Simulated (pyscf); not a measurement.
Structures and frequencies: ωB97X-D3(BJ)/def2-SVP in PySCF.

SMILES: C[CH2][Sb]([TeH])[CH2]C
```xyz
17

C     -2.2463    -0.6398     1.7579
C     -0.8253    -0.7453     1.2108
Sb     0.0003     1.2054     0.7528
Te    -1.3396     1.4811    -1.5888
C      1.8432     0.4764    -0.1270
C      1.7165    -0.6706    -1.1236
H     -2.6654    -1.6335     1.9875
H     -2.2823    -0.0420     2.6836
H     -2.9147    -0.1592     1.0245
H     -0.1436    -1.2097     1.9438
H     -0.7970    -1.3637     0.3011
H     -1.8852     2.9888    -1.1719
H      2.3151     1.3557    -0.5943
H      2.4838     0.1910     0.7254
H      2.6995    -0.9448    -1.5420
H      1.0686    -0.3956    -1.9725
H      1.2954    -1.5744    -0.6566
```

**Question.** How much does it cost (ΔH, 298 K, ωB97M-D3(BJ)/def2-TZVP) to split H₃C–CH₂–Sb(TeH)–CH₂–CH₃ at its Sb–Te bond into H₃C–CH₂–Sb•–CH₂–CH₃ + TeH•?

**Answer.** Sb–Te to H₃C–CH₂–Sb•–CH₂–CH₃ + TeH•: 2.09 eV. The 7 functionals that were run give +1.72 (M06-2X) to +2.69 eV (ωB97X-D3(BJ)/def2-TZVP). Other isomers of H₃C–CH₂–Sb•–CH₂–CH₃ were not searched in full and may lie lower. Left out: the spin-orbit lowering of TeH, which is large for Br, Se, Te and I. Elements past Kr carry the def2 core potentials, without spin-orbit coupling.
